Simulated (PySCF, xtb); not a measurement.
Ga(H)2(F)(SH2) (FGaH₄S), SMILES S.[F][GaH2] (of its parts, which are bonded in the computed structure), neutral, multiplicity 1.

GFN2-xTB in xtb at its own geometry gives an orbital gap of 4.72 eV and a dipole moment of 2.97 D.

Coordinates come from a PBE-D3(BJ)/def2-SVP optimisation.

Task: What does PySCF with M06-2X/def2-TZVPD give? (Estimate from the structure and the level; the computed values follow.)

Result: gap 9.46 eV (levels -9.69 and -0.23 eV), dipole 2.76 D.
